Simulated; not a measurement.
Ra III, 86 electrons, occupied as [Rn] (the NIST ground configuration).

All-electron calculation, scalar-relativistic Kohn-Sham, Slater X-alpha with alpha = 0.667, spin-polarised, spherical densities, point nucleus. Program: a radial shooting solver on a logarithmic mesh with Libxc functionals.

Energy parts (eV):
total: -678976.92
kinetic: 785614.36
electron-nucleus: -1707974.47
Hartree: 254654.07
exchange: -11270.88

Orbitals (lengths in bohr, moments of r in powers of bohr; <r^-3> diverges for s and p1/2):
orbital  occ.  eigenvalue (eV)       <r^4>  <r^-3>   <1/r>
1s          2        -104174.9   2.471e-07       -   113.7
2s          2        -19154.41  0.00003459       -   26.75
2p          6        -16139.43  0.00003027   39410   22.82
3s          2        -4758.745    0.001227       -   9.887
3p          6        -3912.288    0.001422    9391   8.769
3d         10        -3128.111    0.001093    1084   8.179
4s          2        -1174.552     0.02556       -   4.297
4p          6        -897.6904     0.03498    2409   3.814
4d         10        -602.5398     0.04495   250.5   3.442
4f         14        -283.2962     0.05770   54.33   3.086
5s          2        -253.2455      0.5043       -   1.896
5p          6        -170.3232      0.8465   530.7   1.636
5d         10         -80.0175       1.986   42.47   1.322
6s          2         -46.0398       14.03       -  0.7823
6p          6         -27.4526       34.75   77.09  0.6189

The highest occupied level is 6p at -27.453 eV. For comparison, the ionisation energy in NIST's Atomic Spectra Database is 31 eV (theoretical). In exact Kohn-Sham theory the highest level is minus the ionisation energy, but local and semilocal functionals leave it too shallow, through self-interaction and a potential that decays too fast; potentials with the right tail come closer. The density falls to 0.001 e/bohr^3 at r = 3.94 bohr.

Beside tabulated values, note that scalar-relativistic runs lack spin-orbit coupling.

Timing: the run behind this took 0.35 s on one thread (processor not recorded).
